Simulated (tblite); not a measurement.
C6H14BNO.
Cartesian coordinates in Å at the GFN2-xTB level; atoms count from 1:
```xyz
23
C6H14BNO angstrom
C      3.3822    1.5823   -0.2161
C      2.5451    0.4717   -0.5457
N      1.8647   -0.4119   -0.8171
B      1.0150   -1.7328   -0.5307
O      1.9144   -2.5473    0.2255
C     -0.2057   -1.1488    0.3886
C     -1.1344   -0.1674   -0.3204
C     -2.2823    0.2923    0.5777
C     -3.2102    1.2753   -0.1263
H      3.2238    2.3892   -0.9312
H      4.4266    1.2728   -0.2476
H      3.1409    1.9348    0.7869
H      0.6995   -2.1276   -1.6114
H      2.3803   -3.1789   -0.3179
H      0.1931   -0.6816    1.2918
H     -0.7922   -2.0080    0.7191
H     -0.5664    0.7080   -0.6499
H     -1.5438   -0.6429   -1.2143
H     -2.8572   -0.5793    0.8984
H     -1.8706    0.7622    1.4747
H     -2.6644    2.1657   -0.4330
H     -3.6432    0.8197   -1.0142
H     -4.0200    1.5795    0.5338
```

Computed values, GFN2-xTB/tblite, gas phase, harmonic and unscaled. Errors from tens to a few hundred cm⁻¹ against measured bands are possible. Modes of hydrogen on boron can be 10 to 20 % off. One conformer, not necessarily the lowest. The optimisation stopped once no atom felt more than 0.01 eV/Å.

Lowest wavenumbers of the output (negative numbers stand for imaginary wavenumbers):
```
mode    cm-1
  1     -32.4
  2      31.5
  3      51.0
  4      74.9
  5      91.9
  6     114.6
  7     128.6
  8     227.7
```

Task: Is this structure a minimum?

Result: Not by this Hessian. 1 mode is imaginary beyond 20i (32i cm⁻¹), so at this level the point lies at or near a first-order saddle. The curvature is small, so loose convergence or finite differences may be the whole cause.

Task: Which atoms move in the imaginary mode?

Result: 32i: H10 (methyl hydrogen) 34 %, H11 (methyl hydrogen) 33 %, H12 (methyl hydrogen) 32 %. These are shares of the mass-weighted motion.

Task: What is the remedy?

Result: Step along that mode in both directions, optimise again with tighter thresholds and repeat the frequencies. The zero-point energy of this point (121.3 kcal/mol) counts the 62 real modes alone, and thermal corrections from it aren't those of a minimum.

The run took 1.5 s wall on one thread, Arm Neoverse N1 (aarch64), shared host with 64 logical CPUs at a one-minute load of 58. This covers the Hessian and the dipole derivatives.
